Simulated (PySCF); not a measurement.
Bonding in Cu(THT)Me

Species: Cu(THT)Me, C5H11CuS (singlet state).
Z-matrix (Å and degrees, PBE0-D3(BJ)/def2-SVP geometry), rows numbered from 1:
```
Cu
S   1  2.2612
C   2  1.8472  1   99.66
C   3  1.5246  2  106.35  1  -106.14
C   4  1.5238  3  107.38  2    32.43
C   5  1.5186  4  106.07  3   -49.09
H   3  1.0985  2  108.40  1   131.76
H   3  1.0986  2  107.71  1    14.32
H   4  1.1007  3  110.63  2   155.25
H   4  1.1025  3  109.77  2   -86.53
H   5  1.1030  4  110.11  3    68.96
H   5  1.1011  4  112.22  3  -170.75
H   6  1.0982  2  108.21  1   -42.02
H   6  1.1007  2  108.22  1  -159.89
C   1  1.9115  2  176.66  3    50.39
H  15  1.1045  1  111.53  3   147.82
H  15  1.1045  1  112.05 16  -120.22
H  15  1.1045  1  111.32 16   119.69
```

Bond orders from the PBE0/pcSseg-1 (pcSseg-2 on Cu) density (PySCF). Isolated species at its PBE0-D3(BJ)/def2-SVP geometry, gas phase.

Q: Set the Mayer orders of the bonds between heavy atoms beside their lengths.

A: 
| bond | length (Å) | Mayer order |
| --- | --- | --- |
| Cu1–S2 | 2.261 | 0.456 |
| Cu1–C15 | 1.912 | 0.949 |
| S2–C3 | 1.847 | 0.944 |
| S2–C6 | 1.837 | 0.951 |
| C3–C4 | 1.525 | 1.012 |
| C4–C5 | 1.524 | 1.022 |
| C5–C6 | 1.519 | 1.010 |

Q: And the bonds to hydrogen?

A: C–H: 0.93 to 0.96 (11 bonds).

Q: Sum the orders of all bonds at each heavy atom with more than one neighbour.

A: Cu1 1.405, S2 2.351, C3 3.824, C4 3.930, C5 3.914, C6 3.831, C15 3.831. Orders between atoms that aren't bonded are not in these sums.

The Mayer order sums products of elements of PS (density times overlap matrix) between the two atoms' basis functions, so it depends on the basis set.

Timing: a run of the PBE0/pcSseg-1 Cu:pcSseg-2 NMR shielding calculation behind this (18 atoms in its input) took 55 s on one thread of Intel Xeon 6975P-C, with a peak memory of 1.4 GiB. The host was shared with other jobs.
